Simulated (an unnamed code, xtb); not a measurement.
**A geometry optimisation of C3H5AlBrN with r2SCAN-D4/def2-SVP**

The starting geometry of this gas-phase singlet was built from a drawn formula by distance geometry and a force field; its bonds are those of `N#C[CH2][AlH][CH2]Br`.

```tsv
atom	x (Å)	y (Å)	z (Å)
C	0.2015	1.1703	1.9386
C	0.1855	-0.1160	1.2034
C	1.3725	1.3033	-1.6675
Al	-0.0054	0.2448	-0.7797
Br	3.0787	0.4219	-1.5100
N	0.1918	2.1737	2.5028
H	-0.6911	-0.7403	1.5550
H	1.1126	-0.6526	1.4020
H	-1.2415	-0.3403	-1.5650
H	1.0979	1.4650	-2.7821
H	1.4225	2.3458	-1.2080
```

Problem. Predict what it relaxes into with r2SCAN-D4/def2-SVP.

Solution. A new bond forms, giving a structure with Br5 bridging C3 and Al4, given below by its coordinates. Contacts that close: Al4–Br5 (3.17 → 2.57 Å).

The energy falls by 0.45 eV over 22 steps:

| step | E − E(last) (eV) |
| --- | --- |
| 1 | 0.455 |
| 3 | 0.205 |
| 6 | 0.051 |
| 8 | 0.037 |
| 10 | 0.032 |
| 13 | 0.025 |
| 15 | 0.008 |
| 17 | 0.004 |
| 20 | 0.000 |
| 22 | 0.000 |

Final geometry (Å):

```yaml
atoms:
  - { symbol: C, position_ang: [0.6179, 1.1243, 1.7297] }
  - { symbol: C, position_ang: [0.0380, -0.0759, 1.1774] }
  - { symbol: C, position_ang: [0.9588, 1.6101, -1.5485] }
  - { symbol: Al, position_ang: [0.1860, -0.0335, -0.8100] }
  - { symbol: Br, position_ang: [2.6474, 0.4601, -1.3764] }
  - { symbol: N, position_ang: [1.0988, 2.1255, 2.0860] }
  - { symbol: H, position_ang: [-1.0229, -0.1569, 1.4758] }
  - { symbol: H, position_ang: [0.5474, -0.9697, 1.5786] }
  - { symbol: H, position_ang: [-0.4283, -1.1754, -1.7126] }
  - { symbol: H, position_ang: [0.9229, 1.8911, -2.6086] }
  - { symbol: H, position_ang: [1.1591, 2.4757, -0.9017] }
```

From the same start GFN2-xTB reaches the same bonding as this run.

No frequencies were run, so the end isn't proven a minimum. Run with the unnamed code, 94 s on 2 threads of Arm Neoverse V1 (shared host).
